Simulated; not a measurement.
One group Y is varied and pulled off as a radical: Y-SnCl3. Gas-phase values, no solvent. Each species was relaxed from one start; no search for lower structures was made at this level. In the def2 sets, heavy atoms carry core potentials. Strings in code marks are SMILES.

A: Y = isopropyl
B: Y = benzyl (`[Cl][Sn]([Cl])([Cl])[CH2]c1ccccc1` (Sn–C–C–C torsion 89°))
C: Y = ethyl
D: Y = 2,2,2-trifluoroethyl (`FC(F)(F)[CH2][Sn]([Cl])([Cl])[Cl]`)
E: Y = tert-butyl
F: Y = methyl (`[Sn]([CH3])([Cl])([Cl])[Cl]`)

**Question.** Order them by HOMO (lowest first) at the level CAM-B3LYP-D3(BJ)/def2-TZVP // PBE0-D3(BJ)/def2-SVP.

**Answer.** D (-10.78 eV), F (-10.41 eV), C (-10.02 eV), A (-9.68 eV), E (-9.41 eV), B (-8.43 eV)
